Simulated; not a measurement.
`FCC(=S)[SiH2]S` + `N=CO` → `O/C=N/CF` + `S=C[SiH2]S`  (substitution at a C–C bond)

Program: an electronic-structure code. Geometries: PBE0-D4/def2-TZVP. ΔE: electronic, gas phase. CCSD(T)/CBS adds triple-zeta CCSD(T) − MP2 to the extrapolated MP2 energy (def2 sets, frozen cores). This one scheme is used for every species. DFT in def2-TZVPP. B3LYP here is the variant with VWN-RPA as its local correlation; programs differ in this. One conformer a species, not always the lowest.

`FCC(=S)[SiH2]S`:

Z-matrix (Å, degrees):
```
C
C 1 1.494
F 1 1.381 2 111.1
H 1 1.094 2 110.2 3 120.1
H 1 1.094 2 110.1 3 -120.0
Si 2 1.915 1 116.1 3 0.2
S 2 1.614 1 120.2 3 -179.8
S 6 2.117 2 107.8 1 179.8
H 6 1.483 2 107.7 1 58.6
H 6 1.483 2 107.6 1 -59.0
H 8 1.361 6 89.3 2 0.2
```

`N=CO`:

Cartesian coordinates in Å:
```
N -0.610 -0.824 -0.159
C 0.294 0.013 0.096
O 0.102 1.329 -0.033
H -0.287 -1.773 -0.006
H 1.310 -0.192 0.440
H -0.809 1.447 -0.338
```

`O/C=N/CF`:

Z-matrix (Å, degrees):
```
C
F 1 1.390
N 1 1.410 2 114.3
H 1 1.094 2 106.9 3 -121.4
H 1 1.094 2 106.9 3 121.4
C 3 1.256 1 120.9 2 0.0
O 6 1.336 3 122.1 1 180.0
H 6 1.088 3 126.1 1 -0.0
H 7 0.967 6 107.1 3 -0.0
```

`S=C[SiH2]S`:

Cartesian coordinates in Å:
```
S -0.485 -1.037 2.245
C 0.039 0.149 1.287
Si 0.562 -0.145 -0.491
S -0.804 0.850 -1.798
H 0.060 1.175 1.669
H 0.617 -1.605 -0.727
H 1.868 0.512 -0.758
H -1.856 0.101 -1.426
```

| level | ΔE (kcal/mol) | difference from CCSD(T)/CBS |
| --- | --- | --- |
| PBE-D4 | 5.9 | 1.2 |
| r2SCAN-D4 | 5.7 | 1.0 |
| PBE0-D4 | 5.2 | 0.5 |
| B3LYP-D4 | 4.2 | -0.5 |
| ωB97X-V | 3.9 | -0.8 |
| ωB97M-V | 4.6 | -0.1 |
| B2PLYP | 3.3 | -1.4 |
| PBE | 4.7 | 0.0 |
| r2SCAN | 5.4 | 0.7 |
| PBE0 | 4.2 | -0.5 |
| B3LYP | 2.2 | -2.5 |
| HF/def2-TZVPP | -1.2 | -5.9 |
| MP2/def2-TZVPP | 5.2 | 0.5 |
| SCS-MP2/def2-TZVPP | 3.4 | -1.3 |
| CCSD/def2-TZVPP | 3.0 | -1.7 |
| CCSD(T)/def2-TZVPP | 4.0 | -0.7 |
| HF/def2-QZVPP | -1.3 | -6.0 |
| MP2/def2-QZVPP | 5.6 | 0.9 |
| SCS-MP2/def2-QZVPP | 3.8 | -0.9 |
| HF/CBS(def2) | -1.3 | -6.0 |
| MP2/CBS(def2) | 6.0 | 1.3 |
| CCSD/CBS(def2) | 3.7 | -1.0 |
| CCSD(T)/CBS | 4.7 | 0 |

Largest T1 diagnostic among the species: 0.015.

The D4 term adds +2.0 kcal/mol with B3LYP and +1.0 kcal/mol with PBE0; it sums over pairs of atoms, weighted by their polarisabilities, and B3LYP, whose exchange is more repulsive, gets the larger term. In def2-TZVPP, CCSD(T) changes the Hartree–Fock value by +5.2 kcal/mol (the triples alone add +1.0 kcal/mol) and MP2 changes it by +6.4 kcal/mol.

CCSD(T)/CBS has its own doubt, a few kJ/mol and more with outer-core shells, so smaller differences from it don't rank the levels.

Wall-clock times of runs on species here (6 to 11 atoms): PBE-D4/def2-TZVPP single point (4 runs), 0.9 to 3.2 s each on 2 to 4 threads; r2SCAN-D4/def2-TZVPP single point (4 runs), 1.8 to 6.5 s each on 2 to 4 threads; wB97X-V/def2-TZVPP single point (4 runs), 2.7 to 9.5 s each on 2 to 4 threads; MP2/def2-QZVPP single point (3 runs), 21 to 36 s each on 2 to 4 threads; CCSD(T)/def2-TZVPP single point (4 runs), 8 s to 3.5 min each on 2 to 4 threads; CCSD(T)/def2-QZVPP single point, 9.2 min on 2 threads. They ran on various Arm Neoverse and Intel Xeon processors. The hosts were shared, and the program was a development build.
